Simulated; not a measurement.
Reactions of C$_{3}$H$_{9}$PSi (`P[SiH2]C1CC1`).

Isolated molecules relaxed with PBE0-D4/def2-TZVP; ΔE leaves out vibrations. CCSD(T)/CBS adds triple-zeta CCSD(T) − MP2 to the extrapolated MP2 energy (def2 sets, frozen cores). This one scheme is used for every species, atoms too. For atomizations the MP2-based limit and the directly extrapolated one differ by several kJ/mol either way, and by 10 to 25 for some Ge, Se and Sn compounds, so smaller differences from it don't rank the levels. Open shells (•) are unrestricted, without spin–orbit coupling. Spin–orbit coupling would lower the free atoms: a little for C, Si. Bonds to Ga, Se are less sure, by a few kJ/mol each and by 10 to 20 or more in all where they break to atoms, as the def2 sets lack core-valence functions. Scalar relativity is left out up to krypton. Each species was taken in one conformer, which may not be the lowest.

```
                                                                reaction  HF/CBS(def2) (eV)
            `P[SiH2]C1CC1` + `CN[SiH2]S` → `CN[SiH](P)S` + `[SiH3]C1CC1`              -0.01
                             `P[SiH2]C1CC1` + CH₄ → `C[SiH2]C1CC1` + PH₃               0.20
                               `P[SiH2]C1CC1` + H₂ → `C1CC1` + `[SiH3]P`              -0.48
     `P[SiH2]C1CC1` + `C[SiH2][GaH2]` → `P[SiH2][GaH2]` + `C[SiH2]C1CC1`              -0.08
`P[SiH2]C1CC1` + `[SeH][SiH2][SeH]` → `P[Se][SiH2][SeH]` + `[SiH3]C1CC1`              -0.01
     `P[SiH2]C1CC1` + `N#[C][AlH][OH]` → `[OH][AlH][SiH2]P` + `N#CC1CC1`               0.73
                        `P[SiH2]C1CC1` + H₂Se → `P[SiH2][SeH]` + `C1CC1`              -0.67
                               `P[SiH2]C1CC1` + H₂ → `[SiH3]C1CC1` + PH₃              -0.29
                                 `P[SiH2]C1CC1` → 3 C• + 9 H• + P• + Si•              38.59
                    `P[SiH2]C1CC1` + `C[SeH]` → `[SiH3]C1CC1` + `C[Se]P`              -0.05
```

Give the CCSD(T)/CBS values in the same order. (Best estimate.)

Computed: -0.08, 0.30, -0.13, -0.06, 0.06, 0.73, -0.61, 0.05, 51.89, 0.02 eV.

Largest T1 diagnostic: 0.014, for `[OH][AlH][SiH2]P`.

Wall times of runs on species here (2 to 15 atoms): PBE0-D4/def2-TZVP relaxation (21 runs), 0.15 s to 3.4 min each; PBE0-D4/def2-TZVP vibrational analysis (20 runs), 0.15 s to 7.7 min each. They ran on 2 to 4 threads of various AMD EPYC, Arm Neoverse and Intel Xeon processors (where recorded). Some hosts were shared, and the program was a development build.
